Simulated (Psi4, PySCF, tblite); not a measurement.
Two rigid molecules brought together: F6Se ··· HCl (SMILES F[Se](F)(F)(F)(F)F and Cl). Monomers: optimised at B3LYP-D3(BJ) (def2-TZVP), held rigid. Orientation: lowest of the rigid-body minima from ten starts at GFN2-xTB. The monomers approach along the line of their centres of mass (distance R); nothing else relaxes.

Methods: RHF/LANL2DZ = restricted Hartree-Fock/LANL2DZ, with its core potentials past Ne, no counterpoise correction (PySCF 2.14.0); GFN2-xTB (tblite); RKS-B3LYP/6-31G* = restricted B3LYP/6-31G*, spherical d, no counterpoise correction run with PySCF 2.14.0; wB97X-D/def2-TZVP, counterpoise-corrected (Psi4).

Interaction energies in kJ/mol; the last columns give the difference from wB97X-D:

```json
[
 {"R / Å": "3.29", "RHF/LANL2DZ": "53.56", "GFN2-xTB": "-2.57", "RKS-B3LYP/6-31G*": "39.10", "wB97X-D/def2-TZVP": "48.02", "RHF/LANL2DZ − wB97X-D/def2-TZVP": "5.54", "GFN2-xTB − wB97X-D/def2-TZVP": "-50.59", "RKS-B3LYP/6-31G* − wB97X-D/def2-TZVP": "-8.92"},
 {"R / Å": "3.50", "RHF/LANL2DZ": "25.10", "GFN2-xTB": "-10.02", "RKS-B3LYP/6-31G*": "14.27", "wB97X-D/def2-TZVP": "21.97", "RHF/LANL2DZ − wB97X-D/def2-TZVP": "3.13", "GFN2-xTB − wB97X-D/def2-TZVP": "-32.00", "RKS-B3LYP/6-31G* − wB97X-D/def2-TZVP": "-7.70"},
 {"R / Å": "3.67", "RHF/LANL2DZ": "13.32", "GFN2-xTB": "-11.08", "RKS-B3LYP/6-31G*": "4.41", "wB97X-D/def2-TZVP": "10.93", "RHF/LANL2DZ − wB97X-D/def2-TZVP": "2.39", "GFN2-xTB − wB97X-D/def2-TZVP": "-22.01", "RKS-B3LYP/6-31G* − wB97X-D/def2-TZVP": "-6.52"},
 {"R / Å": "3.88", "RHF/LANL2DZ": "5.83", "GFN2-xTB": "-10.29", "RKS-B3LYP/6-31G*": "-1.02", "wB97X-D/def2-TZVP": "3.78", "RHF/LANL2DZ − wB97X-D/def2-TZVP": "2.05", "GFN2-xTB − wB97X-D/def2-TZVP": "-14.07", "RKS-B3LYP/6-31G* − wB97X-D/def2-TZVP": "-4.80"},
 {"R / Å": "4.07", "RHF/LANL2DZ": "2.50", "GFN2-xTB": "-9.04", "RKS-B3LYP/6-31G*": "-2.50", "wB97X-D/def2-TZVP": "0.60", "RHF/LANL2DZ − wB97X-D/def2-TZVP": "1.90", "GFN2-xTB − wB97X-D/def2-TZVP": "-9.64", "RKS-B3LYP/6-31G* − wB97X-D/def2-TZVP": "-3.10"},
 {"R / Å": "4.33", "RHF/LANL2DZ": "0.48", "GFN2-xTB": "-7.30", "RKS-B3LYP/6-31G*": "-2.26", "wB97X-D/def2-TZVP": "-1.26", "RHF/LANL2DZ − wB97X-D/def2-TZVP": "1.74", "GFN2-xTB − wB97X-D/def2-TZVP": "-6.04", "RKS-B3LYP/6-31G* − wB97X-D/def2-TZVP": "-1.00"},
 {"R / Å": "4.68", "RHF/LANL2DZ": "-0.27", "GFN2-xTB": "-5.34", "RKS-B3LYP/6-31G*": "-1.04", "wB97X-D/def2-TZVP": "-1.78", "RHF/LANL2DZ − wB97X-D/def2-TZVP": "1.52", "GFN2-xTB − wB97X-D/def2-TZVP": "-3.55", "RKS-B3LYP/6-31G* − wB97X-D/def2-TZVP": "0.74"},
 {"R / Å": "5.20", "RHF/LANL2DZ": "-0.25", "GFN2-xTB": "-3.28", "RKS-B3LYP/6-31G*": "-0.10", "wB97X-D/def2-TZVP": "-1.31", "RHF/LANL2DZ − wB97X-D/def2-TZVP": "1.06", "GFN2-xTB − wB97X-D/def2-TZVP": "-1.96", "RKS-B3LYP/6-31G* − wB97X-D/def2-TZVP": "1.21"},
 {"R / Å": "5.87", "RHF/LANL2DZ": "-0.14", "GFN2-xTB": "-1.72", "RKS-B3LYP/6-31G*": "0.03", "wB97X-D/def2-TZVP": "-0.62", "RHF/LANL2DZ − wB97X-D/def2-TZVP": "0.49", "GFN2-xTB − wB97X-D/def2-TZVP": "-1.09", "RKS-B3LYP/6-31G* − wB97X-D/def2-TZVP": "0.66"},
 {"R / Å": "6.89", "RHF/LANL2DZ": "-0.07", "GFN2-xTB": "-0.66", "RKS-B3LYP/6-31G*": "0.00", "wB97X-D/def2-TZVP": "-0.23", "RHF/LANL2DZ − wB97X-D/def2-TZVP": "0.16", "GFN2-xTB − wB97X-D/def2-TZVP": "-0.43", "RKS-B3LYP/6-31G* − wB97X-D/def2-TZVP": "0.23"},
 {"R / Å": "8.18", "RHF/LANL2DZ": "-0.03", "GFN2-xTB": "-0.22", "RKS-B3LYP/6-31G*": "0.00", "wB97X-D/def2-TZVP": "-0.08", "RHF/LANL2DZ − wB97X-D/def2-TZVP": "0.05", "GFN2-xTB − wB97X-D/def2-TZVP": "-0.14", "RKS-B3LYP/6-31G* − wB97X-D/def2-TZVP": "0.08"}
]
```

RHF/LANL2DZ is furthest from wB97X-D/def2-TZVP at 3.29 (5.54 kJ/mol, above); its mean absolute difference over the points is 1.82 kJ/mol.

GFN2-xTB is furthest from wB97X-D/def2-TZVP at 3.29 (-50.59 kJ/mol, below); its mean absolute difference over the points is 12.87 kJ/mol.

RKS-B3LYP/6-31G* is furthest from wB97X-D/def2-TZVP at 3.29 (-8.92 kJ/mol, below); its mean absolute difference over the points is 3.18 kJ/mol.
